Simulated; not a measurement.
Bh2+, 105 electrons, occupied as [Rn] 5f14 6d4 7s1 (the NIST ground configuration). All-electron calculation, scalar-relativistic Kohn-Sham, Slater X-alpha with alpha = 0.708, spin-polarised, spherical densities, point nucleus; open shells are filled with parallel spins first (spin-orbit coupling, left out, can overturn this in heavy ions). Program: a radial shooting solver on a logarithmic mesh with Libxc functionals.

X-ray form factor f0, the Fourier transform of the density (f0(0) = 105):

| sin(theta)/lambda (1/angstrom) | f0 (electrons) |
|---|---|
| 0.05 | 103.904 |
| 0.1 | 100.897 |
| 0.15 | 96.634 |
| 0.2 | 91.792 |
| 0.25 | 86.841 |
| 0.3 | 82.031 |
| 0.4 | 73.207 |
| 0.5 | 65.608 |
| 0.6 | 59.205 |
| 0.8 | 49.339 |
| 1 | 42.249 |
| 1.25 | 35.785 |
| 1.5 | 30.795 |
| 2 | 22.947 |

Run time: the calculation behind this took 0.59 s on one thread (processor not recorded).
